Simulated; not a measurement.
System: HSiOBr, charge 0, singlet. HSiOBr (SMILES O[Si]Br).
B3LYP-D3(BJ)/def2-TZVP minimum from the program:
```xyz
4

Si    -0.1593    -0.9464     0.9416
Br     0.2855     0.8939    -0.3275
O     -0.8305    -1.9070    -0.2229
H     -1.1186    -2.7822     0.0625
```

Total energies in hartree. UHF or UKS for unpaired electrons; spin-orbit terms are left out. Correlated methods leave the cores frozen (noble-gas shells, and filled d and f shells in the p block). No relativity. For partners of very few electrons the exact lower level stands in for a higher one. Spin-orbit terms, left out, reach several kcal/mol for Br and I, and more for heavier atoms.

```tsv
species	HF/def2-TZVPP	CCSD(T)/def2-TZVPP	HF/def2-QZVPP	CCSD(T)/def2-QZVPP	CCSDT(Q)/def2-TZVPP
1: HSiOBr (SMILES O[Si]Br)	-2936.90531	-2937.45141	-2936.96722	-2937.55773	-2937.45350
2: Si (triplet)	-288.85084	-288.92770	-288.85873	-288.93839	-288.92853
3: Br (doublet)	-2572.39810	-2572.55635	-2572.44770	-2572.62201	-2572.55702
4: O (triplet)	-74.81563	-74.97674	-74.81863	-74.99407	-74.97712
5: H (doublet)	-0.49981	-0.49981	-0.49998	-0.49998	-0.49981
```

Task: Work out the atomisation energy (electronic, to ground-state atoms) in kcal/mol: take Hartree-Fock from def2-QZVPP, extrapolate the CCSD(T) correlation energy as X^-3 (X = 3, 4), and add CCSDT(Q) - CCSD(T) in def2-TZVPP. 1 hartree = 627.51 kcal/mol.

Result: 
Species 1: correlation (64·(-0.59051) - 27·(-0.54610))/37 = -0.62292; step -0.00209; E1 = -2936.96722 + (-0.62292) + (-0.00209) = -2937.59223
Species 2: correlation (64·(-0.07966) - 27·(-0.07686))/37 = -0.08170; step -0.00083; E2 = -288.85873 + (-0.08170) + (-0.00083) = -288.94126
Species 3: correlation (64·(-0.17431) - 27·(-0.15825))/37 = -0.18603; step -0.00067; E3 = -2572.44770 + (-0.18603) + (-0.00067) = -2572.63440
Species 4: correlation (64·(-0.17544) - 27·(-0.16111))/37 = -0.18590; step -0.00038; E4 = -74.81863 + (-0.18590) + (-0.00038) = -75.00491
Species 5: correlation (64·(0.00000) - 27·(0.00000))/37 = 0.00000; step +0.00000; E5 = -0.49998 + (0.00000) + (+0.00000) = -0.49998
-1·E1 +1·E2 +1·E3 +1·E4 +1·E5 = 0.51168 hartree = 321.1 kcal/mol.
